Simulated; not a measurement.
Pu3+, configuration [Rn] 5f4.75 7p0.25 (fractional occupations, a model configuration). Calculated with a radial shooting solver on a logarithmic mesh with Libxc functionals: Dirac Kohn-Sham, B86b exchange with PBE correlation, spin-unpolarised, spherical densities, point nucleus; open shells are shared between the two j in proportion to 2j + 1.

Spin-orbit splittings of the eigenvalues, e(l+1/2) - e(l-1/2), with zeta = 2 splitting/(2l+1) and mean radii in bohr:

shell  occ.  splitting (eV)  zeta (eV)  <r> j=l-1/2  <r> j=l+1/2
2p        6            4266       2844      0.04412      0.05463
3p        6           988.6      659.0       0.1336       0.1525
3d       10           197.9      79.18       0.1313       0.1369
4p        6               ?          ?       0.3069       0.3439
4d       10           47.54      19.02       0.3398       0.3507
4f       14           12.62      3.606       0.3379       0.3433
5p        6           63.31      42.21       0.6637       0.7428
5d       10           9.447      3.779       0.8259       0.8535
5f     4.75           1.160     0.3315        1.264        1.296
6p        6           10.79      7.195        1.548        1.764
7p     0.25           1.948      1.298        3.642        4.033

Estimate the 4p splitting.

Answer. 260.5 eV (zeta = 173.7 eV).

The calculation behind this took 0.23 s of wall time on one thread (processor not recorded).
